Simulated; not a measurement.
Kinetic energies: the exact non-interacting value of the Kohn-Sham orbitals and orbital-free approximations, in hartree. Species: Pb3+ [Xe] 4f14 5d10 6s1; Og [Rn] 5f14 6d10 7s2 7p6. Method: non-relativistic Kohn-Sham, r2SCAN, spin-polarised, spherical densities, point nucleus; meta-GGA in the generalised Kohn-Sham scheme; computed with a radial shooting solver on a logarithmic mesh with Libxc functionals. Every spin shell is full or empty, so the densities are truly spherical. Functionals are evaluated on that one density, not self-consistently.

exact: Pb3+ 19522.1; Og 46323.2
Thomas-Fermi: Pb3+ 18630; Og 44436
TF + vW/5: Pb3+ 20002; Og 47314
LC94: Pb3+ 19529; Og 46339
Perdew 92: Pb3+ 19394; Og 46038
Thakkar: Pb3+ 19371; Og 45913
Pearson: Pb3+ 19362; Og 45982
LKT: Pb3+ 22604; Og 52698
PG1: Pb3+ 21925; Og 51273
Ernzerhof: Pb3+ 19433; Og 46114

Cost: of two timed runs behind this, the shorter took 0.62 s of wall time and the longer 0.72 s, on one thread (processor not recorded).
